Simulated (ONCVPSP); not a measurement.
## Pseudopotentials across the periodic table

Generated with ld1.x 7.5 (TM, RRKJ, ultrasoft, PAW), atompaw 4.2 or ONCVPSP 4.0.1. The cutoff is in Ry: for ld1.x and atompaw files where the sum of valence levels is converged to 10 mRy in a Bessel basis, for ONCV files where the hardest occupied wave has 1 mHa per electron of residual kinetic energy. The error is the largest all-electron minus pseudo excitation energy over each file’s own four to seven test configurations (ionisations up to +4, promotions, holes and added fractions of an electron), all of which were solved. The labels leave out finer settings (local radius, basis sizes, second energies), which also bear on the numbers. Spin-polarised tests are not counted. The rows are a selection from randomly drawn settings: files with unsolved tests, undetermined cutoffs or missed reference levels are left out.

A true bound ghost makes a file unfit for plane-wave use even where its test errors are small: the radial tests pick states by their node count and pass the ghost by.

```tsv
element	potential	cutoff (Ry)	largest error (meV)	bound ghosts
B	ONCV, PBEsol, scalar-relativistic, rc 1.30/4.00 (sp), local smoothed, core correction yes, reference 2s1.5 2p1.5, qcut 4.7/4.3, projectors 2/2	22	+756	none
In	ONCV, PBE, scalar-relativistic, rc 2.10/2.25 (sp), local smoothed, core correction yes, reference 5s1, qcut 2.9/3.3, projectors 1/2	20	+35	none
I	ONCV, LDA (Perdew-Wang 92), scalar-relativistic, rc 1.65/1.75/1.00 (spd), local smoothed, core correction yes, reference 4d10 5s2 5p4, qcut 3.3/4.8/10.5, projectors 2/3/2	112	-8.7	s, p
Pb	ONCV, BLYP, scalar-relativistic, rc 1.55/1.50/1.60 (spd), local smoothed, core correction yes, reference 5s2 5p6 5d10 6s2, qcut 8.1/8.8/9.3, projectors 2/1/2	53	+1456	none
At	ONCV, PBE, scalar-relativistic, rc 1.15/1.45/1.90 (spd), local smoothed, core correction yes, reference 5s2 5p6 5d10 6s2 6p5, qcut 10.9/10.7/10.1, projectors 2/2/2	94	-31	none
Es	ONCV, revPBE, non-relativistic, rc 4.00/3.55/3.55/1.15 (spdf), local smoothed, core correction no, reference 5f11 7s1.5 7p0.5, qcut 1.8/2.1/3.1/12.7, projectors 2/3/2/2	143	+205	s, p, d
```

Fill in the row for Tl: ONCV, PBEsol, scalar-relativistic, rc 1.75/2.15 (sp), local s, core correction no, reference 6s2 6p1, qcut 3.1/4, projectors 0/1.

cutoff 33 Ry, largest error +36 meV, bound ghosts: none.

Fill in the row for Sr: ONCV, PBEsol, scalar-relativistic, rc 1.85/2.35/2.40 (spd), local smoothed, core correction yes, reference 4s2 4p6 5s1, qcut 7.3/7.3/3.8, projectors 3/2/2.

cutoff 33 Ry, largest error +7.1 meV, bound ghosts: none.

Fill in the row for B: ONCV, LDA (Perdew-Wang 92), scalar-relativistic, rc 1.45/2.40/2.35 (spd), local smoothed, core correction yes, reference 2s2 2p1, qcut 3.6/5.4/4.7, projectors 1/1/3.

cutoff 49 Ry, largest error +143 meV, bound ghosts: none.

Cost: 9 timed runs behind this took 2.1 to 7.5 s of wall time each (median 4.2 s), on one thread (processor not recorded).
